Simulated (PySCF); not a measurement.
Task: Give a LC-wPBE/6-31G* geometry of `BrC1=CSC=C1`.

Result: 
```
atom  x, y, z in Å
Br1    2.3955   -1.3375   -0.2146
C2     0.8429   -0.3058   -0.0561
C3    -0.4665   -0.8684   -0.0824
C4    -1.4187    0.0903    0.0453
S5    -0.7424    1.6537    0.1943
C6     0.8494    1.0436    0.0891
H7    -0.6671   -1.9267   -0.1918
H8    -2.4920   -0.0448    0.0588
H9     1.7074    1.6996    0.1366
```

Any rigid rotation of these coordinates is as good. Atoms count from 1 in this order. The C–C distances run from 1.357 Å (C3–C4, aromatic) to 1.425 Å (C2–C3, aromatic), a spread of 0.068 Å. The 5-membered ring C2–C3–C4–S5–C6 has internal angles of 92.1° to 113.5°; it is planar, 0.00 Å rms from its mean plane, widest ring torsion 0°. The 6 heavy atoms lie in one plane (0.002 Å rms).

Bonds between heavy atoms (Å): Br1–C2 1.871, C2–C3 1.425, C3–C4 1.357, C4–S5 1.710, S5–C6 1.708, C2–C6 1.357.

Level of theory: LC-wPBE/6-31G* geometry optimisation, gas phase in PySCF.

Point group: Cs (tolerance 0.08 Å). No frequency check.

Timing: the LC-wPBE/6-31G* geometry optimisation behind this (9 atoms in its input) took 2.6 min of wall time on one thread of Intel Xeon at 2.5 GHz, with a peak memory of 0.6 GiB. The host was shared with other jobs.
